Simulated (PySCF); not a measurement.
PySCF input (M06-2X/def2-TZVPD):

```python
from pyscf import gto, scf, dft

mol = gto.M(
    atom='''
    Te   -0.00000000   -0.00000000   -0.55241785
    Cl    0.00000000    0.00000000    1.68974872
    ''',
    basis='def2-tzvpd',
    ecp='def2-tzvp',
    charge=1,
    spin=2,
    symmetry='C2v',
    verbose=4,
)

mf = dft.UKS(mol, xc='m062x').density_fit(auxbasis='def2-universal-jkfit')
mf.grids.level = 4
mf.conv_tol = 1e-9
mf.max_cycle = 100
mf.max_memory = 1500
mf.kernel()
if not mf.converged:
    mf = mf.newton()
    mf.kernel(mf.make_rdm1())
mf.analyze()
```

Part of the output, from SCF convergence through the first 102 alpha orbital energies:

```
Extra cycle  E= -727.833730319225  delta_E= -5.23e-12  |g|= 9.13e-07  |ddm|= 4.02e-06
converged SCF energy = -727.833730319225  <S^2> = 2.0139995  2S+1 = 3.0093185
**** SCF Summaries ****
Total Energy =                        -727.833730319225310
Nuclear Repulsion Energy =              96.292713014341331
One-electron Energy =                -1283.208193542147683
Two-electron Energy =                  459.081750208581127
Two-electron Coulomb Energy =          507.790764720086202
DFT Exchange-Correlation Energy =      -48.709014511505089
HOMO-LUMO gap [eV] =                     6.015854750241327
Wave-function symmetry = A2
alpha occupancy for each irrep:     A1   A2   B1   B2
                                    10    1    5    5
beta  occupancy for each irrep:     A1   A2   B1   B2
                                    10    1    4    4
**** MO energy ****
alpha MO #1 (A1 #1), energy= -102.903935465371 occ= 1
alpha MO #2 (A1 #2), energy= -10.0642043389041 occ= 1
alpha MO #3 (A1 #3), energy= -7.78467055751824 occ= 1
alpha MO #4 (B1 #1), energy= -7.78244471991675 occ= 1
alpha MO #5 (B2 #1), energy= -7.78244471991675 occ= 1
alpha MO #6 (A1 #4), energy= -6.85747030933642 occ= 1
alpha MO #7 (B1 #2), energy= -4.95866253375961 occ= 1
alpha MO #8 (B2 #2), energy= -4.9586625337596 occ= 1
alpha MO #9 (A1 #5), energy= -4.95664592977134 occ= 1
alpha MO #10 (A1 #6), energy= -2.08069774886143 occ= 1
alpha MO #11 (A2 #1), energy= -2.08069768261608 occ= 1
alpha MO #12 (A1 #7), energy= -2.08034196466668 occ= 1
alpha MO #13 (B1 #3), energy= -2.07825739050372 occ= 1
alpha MO #14 (B2 #3), energy= -2.07825739050372 occ= 1
alpha MO #15 (A1 #8), energy= -1.19194904249892 occ= 1
alpha MO #16 (A1 #9), energy= -0.996684656772814 occ= 1
alpha MO #17 (A1 #10), energy= -0.698726027153754 occ= 1
alpha MO #18 (B1 #4), energy= -0.676693237489054 occ= 1
alpha MO #19 (B2 #4), energy= -0.676693237489056 occ= 1
alpha MO #20 (B1 #5), energy= -0.572967492038352 occ= 1
alpha MO #21 (B2 #5), energy= -0.572967492038349 occ= 1
alpha MO #22 (A1 #11), energy= -0.289424982252697 occ= 0
alpha MO #23 (A1 #12), energy= -0.145315462444999 occ= 0
alpha MO #24 (B1 #6), energy= -0.109929008001282 occ= 0
alpha MO #25 (B2 #6), energy= -0.109929008001281 occ= 0
alpha MO #26 (A1 #13), energy= -0.104528511621803 occ= 0
alpha MO #27 (A1 #14), energy= -0.100443530666403 occ= 0
alpha MO #28 (A2 #2), energy= -0.100438586608988 occ= 0
alpha MO #29 (A1 #15), energy= -0.0813104591593946 occ= 0
alpha MO #30 (B1 #7), energy= -0.074201149945619 occ= 0
alpha MO #31 (B2 #7), energy= -0.0742011499456208 occ= 0
alpha MO #32 (B1 #8), energy= -0.0442740232357259 occ= 0
alpha MO #33 (B2 #8), energy= -0.0442740232357339 occ= 0
alpha MO #34 (A1 #16), energy= -0.00430370418499879 occ= 0
alpha MO #35 (A1 #17), energy= 0.0212771591608595 occ= 0
alpha MO #36 (A1 #18), energy= 0.0446520059175378 occ= 0
alpha MO #37 (A2 #3), energy= 0.0446539562095949 occ= 0
alpha MO #38 (B1 #9), energy= 0.0655288146135904 occ= 0
alpha MO #39 (B2 #9), energy= 0.0655288146136197 occ= 0
alpha MO #40 (B1 #10), energy= 0.0784363496741065 occ= 0
alpha MO #41 (B2 #10), energy= 0.0784363496740745 occ= 0
alpha MO #42 (A1 #19), energy= 0.0843959622902608 occ= 0
alpha MO #43 (A1 #20), energy= 0.109219234949144 occ= 0
alpha MO #44 (A2 #4), energy= 0.109229190055296 occ= 0
alpha MO #45 (A1 #21), energy= 0.143868639628645 occ= 0
alpha MO #46 (B1 #11), energy= 0.193379789484447 occ= 0
alpha MO #47 (B2 #11), energy= 0.193379789484445 occ= 0
alpha MO #48 (A1 #22), energy= 0.223980778313256 occ= 0
alpha MO #49 (A1 #23), energy= 0.306212706673726 occ= 0
alpha MO #50 (B1 #12), energy= 0.346719148547158 occ= 0
alpha MO #51 (B2 #12), energy= 0.346719148547174 occ= 0
alpha MO #52 (A1 #24), energy= 0.398787716031144 occ= 0
alpha MO #53 (A2 #5), energy= 0.433231132706048 occ= 0
alpha MO #54 (A1 #25), energy= 0.433267492460433 occ= 0
alpha MO #55 (B1 #13), energy= 0.438320668601656 occ= 0
alpha MO #56 (B2 #13), energy= 0.438320668601647 occ= 0
alpha MO #57 (B1 #14), energy= 0.535049483504456 occ= 0
alpha MO #58 (B2 #14), energy= 0.535049483504458 occ= 0
alpha MO #59 (A1 #26), energy= 0.551522566491628 occ= 0
alpha MO #60 (A2 #6), energy= 0.551531546905884 occ= 0
alpha MO #61 (A1 #27), energy= 0.587667274743073 occ= 0
alpha MO #62 (B1 #15), energy= 0.688289331241495 occ= 0
alpha MO #63 (B2 #15), energy= 0.688289331241507 occ= 0
alpha MO #64 (A1 #28), energy= 0.750417204675507 occ= 0
alpha MO #65 (B1 #16), energy= 0.803455066195556 occ= 0
alpha MO #66 (B2 #16), energy= 0.803455066195652 occ= 0
alpha MO #67 (A1 #29), energy= 0.848208038261061 occ= 0
alpha MO #68 (A1 #30), energy= 1.17052964562189 occ= 0
alpha MO #69 (A2 #7), energy= 1.17054279368568 occ= 0
alpha MO #70 (A1 #31), energy= 1.18673917502865 occ= 0
alpha MO #71 (B1 #17), energy= 1.23229694940575 occ= 0
alpha MO #72 (B2 #17), energy= 1.23229694940575 occ= 0
alpha MO #73 (A1 #32), energy= 1.24597487760306 occ= 0
alpha MO #74 (A1 #33), energy= 1.72437661087946 occ= 0
alpha MO #75 (A2 #8), energy= 1.72451588320658 occ= 0
alpha MO #76 (B1 #18), energy= 1.77979110744315 occ= 0
alpha MO #77 (B2 #18), energy= 1.77979110744314 occ= 0
alpha MO #78 (A1 #34), energy= 1.78642733217901 occ= 0
alpha MO #79 (A2 #9), energy= 1.87547969975857 occ= 0
alpha MO #80 (A1 #35), energy= 1.87558360638877 occ= 0
alpha MO #81 (B1 #19), energy= 1.88102216359432 occ= 0
alpha MO #82 (B2 #19), energy= 1.88102216359432 occ= 0
alpha MO #83 (B1 #20), energy= 1.99443243810888 occ= 0
alpha MO #84 (B2 #20), energy= 1.99443243810889 occ= 0
alpha MO #85 (B1 #21), energy= 2.09305465623676 occ= 0
alpha MO #86 (B2 #21), energy= 2.09305465623686 occ= 0
alpha MO #87 (A1 #36), energy= 2.21362237351337 occ= 0
alpha MO #88 (A1 #37), energy= 2.44491752979026 occ= 0
alpha MO #89 (B1 #22), energy= 2.60810019242709 occ= 0
alpha MO #90 (B2 #22), energy= 2.60810019242709 occ= 0
alpha MO #91 (A2 #10), energy= 2.62609067595476 occ= 0
alpha MO #92 (A1 #38), energy= 2.62611651786206 occ= 0
alpha MO #93 (B1 #23), energy= 2.76889767413794 occ= 0
alpha MO #94 (B2 #23), energy= 2.76889767413795 occ= 0
alpha MO #95 (A1 #39), energy= 3.01364120431118 occ= 0
alpha MO #96 (A1 #40), energy= 3.71982792795839 occ= 0
alpha MO #97 (B1 #24), energy= 10.6000207842541 occ= 0
alpha MO #98 (B2 #24), energy= 10.6000207842543 occ= 0
alpha MO #99 (A1 #41), energy= 10.8483978030777 occ= 0
alpha MO #100 (A1 #42), energy= 24.9195025448192 occ= 0
alpha MO #101 (B1 #25), energy= 38.3843501721457 occ= 0
alpha MO #102 (B2 #25), energy= 38.3843501721458 occ= 0
```
